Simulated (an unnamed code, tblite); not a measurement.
Species of one formula, C3H9Sb (singlet), each relaxed with PBE-D4/def2-SVP in the unnamed code.

In the def2 sets Sb takes a core potential; there is no spin–orbit coupling. The xTB rows come from tblite. Correlated methods freeze 7 core orbitals; core or outer-core shells of Sb are correlated, in sets that lack core-valence functions.

Other spin states weren't relaxed.

A: SbH2(iPr) (C₃H₉Sb)

B: SbMe3 (C3H9Sb)

Q: Estimate which lies lowest at each level, and how far above it the others are (eV).

A: 
| level | A | B |
| --- | --- | --- |
| GFN1-xTB | 0.00 | 0.54 |
| GFN2-xTB | 0.00 | 0.10 |
| HF/def2-SVP | 0.26 | 0.00 |
| HF/def2-TZVP | 0.44 | 0.00 |
| PBE-D4/def2-SVP | 0.28 | 0.00 |
| PBE-D4/def2-TZVP | 0.49 | 0.00 |
| BLYP-D4/def2-TZVP | 0.53 | 0.00 |
| r2SCAN-D4/def2-TZVP | 0.51 | 0.00 |
| PBE0-D4/def2-SVP | 0.27 | 0.00 |
| PBE0-D4/def2-TZVP | 0.46 | 0.00 |
| ωB97X-V/def2-TZVP | 0.47 | 0.00 |
| ωB97M-V/def2-TZVP | 0.49 | 0.00 |
| MP2/def2-SVP | 0.24 | 0.00 |
| MP2/def2-TZVP | 0.61 | 0.00 |
| CCSD/def2-SVP | 0.17 | 0.00 |
| CCSD(T)/def2-SVP | 0.17 | 0.00 |
Point groups (tolerance 0.1 Å): A Cs, B C3v. From def2-SVP to def2-TZVP the PBE0 values move by up to 0.19 eV, so results in the small set are rough.

Hardware: 24 timed runs behind this (inputs of 13 atoms), on 1 to 2 threads of Intel Xeon 6975P-C. The unnamed code was a development build.
